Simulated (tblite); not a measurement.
Compound: C₅H₆F₂O.
Atom-mapped SMILES: `[F:1][CH:2]([F:3])/[CH:4]=[CH:5]\[C@@H:6]1[CH2:7][O:8]1` (hydrogens: H9 on C2; H10 on C4; H11 on C5; H12 on C6; H13, H14 on C7)

Computed with GFN2-xTB (tblite), gas phase: Langevin dynamics at 600 K from the optimised GFN2-xTB geometry, time step 0.5 fs, friction 0.01 fs⁻¹, 2000 steps. The instantaneous temperature is 2·E(kin)/(3Nk) with all 3N coordinates.

| t (fs) | T (K) | E(pot) above start (eV) | F1–C2 (Å) | C2–F3 (Å) | C2–C4 (Å) | C4=C5 (Å) | C5–C6 (Å) | C2–H9 (Å) | F1–C2–C4–C5 (°) |
| --- | --- | --- | --- | --- | --- | --- | --- | --- | --- |
| 0 | 465 | 0.000 | 1.367 | 1.356 | 1.499 | 1.327 | 1.479 | 1.099 | -88 |
| 50 | 356 | 0.694 | 1.399 | 1.361 | 1.564 | 1.319 | 1.534 | 1.199 | -83 |
| 100 | 440 | 0.844 | 1.327 | 1.348 | 1.445 | 1.369 | 1.458 | 1.192 | -82 |
| 150 | 569 | 0.674 | 1.368 | 1.385 | 1.484 | 1.303 | 1.423 | 1.151 | -70 |
| 200 | 547 | 1.068 | 1.390 | 1.364 | 1.515 | 1.371 | 1.556 | 1.027 | -73 |
| 250 | 593 | 0.876 | 1.364 | 1.327 | 1.472 | 1.305 | 1.520 | 1.143 | -60 |
| 300 | 296 | 1.272 | 1.335 | 1.360 | 1.601 | 1.350 | 1.503 | 1.138 | -59 |
| 350 | 717 | 0.839 | 1.317 | 1.377 | 1.436 | 1.307 | 1.476 | 1.061 | -78 |
| 400 | 677 | 0.748 | 1.377 | 1.301 | 1.573 | 1.350 | 1.536 | 1.102 | -81 |
| 450 | 564 | 0.785 | 1.347 | 1.417 | 1.458 | 1.313 | 1.459 | 1.182 | -101 |
| 500 | 486 | 0.898 | 1.447 | 1.327 | 1.532 | 1.371 | 1.557 | 1.052 | -102 |
| 550 | 424 | 1.029 | 1.339 | 1.392 | 1.514 | 1.287 | 1.488 | 1.117 | -101 |
| 600 | 601 | 0.915 | 1.376 | 1.278 | 1.513 | 1.367 | 1.489 | 1.113 | -121 |
| 650 | 754 | 0.920 | 1.341 | 1.405 | 1.522 | 1.285 | 1.450 | 1.071 | -119 |
| 700 | 530 | 1.180 | 1.352 | 1.385 | 1.546 | 1.380 | 1.483 | 1.222 | -83 |
| 750 | 652 | 1.187 | 1.380 | 1.380 | 1.475 | 1.294 | 1.463 | 1.106 | -74 |
| 800 | 701 | 1.200 | 1.375 | 1.398 | 1.507 | 1.384 | 1.451 | 1.065 | -95 |
| 850 | 626 | 1.561 | 1.371 | 1.405 | 1.533 | 1.318 | 1.497 | 1.154 | -103 |
| 900 | 697 | 0.884 | 1.380 | 1.370 | 1.525 | 1.346 | 1.522 | 1.052 | -122 |
| 950 | 925 | 1.154 | 1.326 | 1.375 | 1.496 | 1.353 | 1.458 | 1.139 | -126 |
| 1000 | 586 | 1.165 | 1.397 | 1.344 | 1.480 | 1.350 | 1.430 | 1.088 | -116 |

Problem. From 500 fs on, how do temperature and potential energy compare with equipartition?

Solution. The mean temperature of these 11 frames is 635 K against the target 600 K, and the mean potential energy 1.10 eV against 36 × kT/2 = 0.93 eV for 36 classical harmonic modes. For 14 atoms in a canonical ensemble the temperature itself scatters by T·√(2/(3N)) = 131 K; here its standard deviation is 131 K. The whole run lasts only 10 friction times of 100 fs, so these averages carry a wide statistical error.

Problem. What are the kinetic and total energies of the listed frame with the highest potential energy?

Solution. The one at 850 fs, 1.561 eV above the start. Its kinetic energy is 3NkT/2 = 1.132 eV at 626 K, so the sum is 2.69 eV; over the listed frames the sum runs from 0.84 to 2.83 eV, since the thermostat adds and removes energy.

Problem. How much do the listed bonds fluctuate from 500 fs on?

Solution. 
| bond | at the start (Å) | mean (Å) | standard deviation (Å) |
| --- | --- | --- | --- |
| F1–C2 | 1.367 | 1.371 | 0.032 |
| C2–F3 | 1.356 | 1.369 | 0.037 |
| C2–C4 | 1.499 | 1.513 | 0.021 |
| C4=C5 | 1.327 | 1.340 | 0.036 |
| C5–C6 | 1.479 | 1.481 | 0.035 |
| C2–H9 | 1.099 | 1.107 | 0.049 |

The motion is classical and holds no zero-point motion.

The cost below is that of the whole dynamics run. On one thread, Intel Xeon at 2.50 GHz (x86_64), shared host with 64 logical CPUs at a one-minute load of 62, this took 33 s and 0.18 GiB of memory at its peak.
